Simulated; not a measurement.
MgC₂N₂⁺, that is Mg(CN)2 with one electron fewer. The state is a doublet with charge 1. Geometry PBE0-D4/def2-SVP, that of the neutral singlet; atoms count from 1.

```tsv
atom	x (Å)	y (Å)	z (Å)
Mg1	0.001	0.007	-0.003
C2	-1.255	0.760	1.407
N3	-1.977	1.188	2.212
C4	1.255	-0.757	-1.408
N5	1.975	-1.198	-2.208
```

Question: Estimate the Mulliken populations from the PBE0/def2-TZVP orbitals of the program.

Answer: 
```tsv
atom	charge (e)	spin (α − β)
Mg1	0.91	-0.02
C2	-0.08	0.14
N3	0.13	0.37
C4	-0.08	0.14
N5	0.13	0.37
```
Mulliken values depend strongly on the basis.

Question: Where does the spin sit?

Answer: Summed by element: Mg -0.02, C 0.28, N 0.73, of 1 unpaired in all. Largest on single atoms: N5 0.37, N3 0.37, C4 0.14.

Question: And the Mayer bond orders between heavy atoms (over 0.3)?

Answer: Mg1–C2 0.65 (2.03 Å); Mg1–C4 0.65 (2.03 Å); C2–N3 2.71 (1.16 Å); C4–N5 2.71 (1.16 Å).
